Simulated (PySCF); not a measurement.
CH₂Cl (SMILES [CH2]Cl), doublet, geometry from GFN2-xTB.

Here is a job for PySCF.
```python
from pyscf import gto, scf, dft

mol = gto.Mole()
mol.atom = '''
    C    -1.098627    0.003037   -0.023013
    Cl    0.576869   -0.001595    0.012084
    H    -1.604785    0.945302   -0.039270
    H    -1.610222   -0.936413   -0.028077
'''
mol.basis = 'def2-sv(p)'
mol.charge = 0
mol.spin = 1
mol.verbose = 4
mol.build()

mf = dft.UKS(mol)
mf.xc = 'b3lyp'
mf.kernel()
```

**Question.** What is the computed number of basis functions (B3LYP/def2-SV(P) (PySCF))?

**Answer.** 36

**Question.** Give the <S^2> at the level B3LYP/def2-SV(P).

**Answer.** 0.754

These values belong to the state on which the SCF converged, which isn't shown to be the lowest.
